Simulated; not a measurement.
Harmonic frequencies (cm⁻¹) at PBE0-D4/def2-TZVP from the program: 76, 117, 157, 235, 356, 504, 509, 688, 702, 728, 734, 865, 931, 933, 2163, 2236, 2252, 2262.

Q: Which molecule is it?
A. `[CH3][Ge]([OH])([F])[F]`
B. `[NH2][GeH]([F])[Cl]`
C. `[F][GeH]([F])[SiH3]`
D. `F[SiH](F)[GeH3]`

A: C.

Wall-clock times of runs on species here: PBE0-D4/def2-TZVP vibrational analysis (4 runs), 43 s to 4.4 min each. They ran on 2 to 4 threads of Arm Neoverse V1 or Intel Xeon Platinum 8581C (where recorded). Some shared hosts; development build.
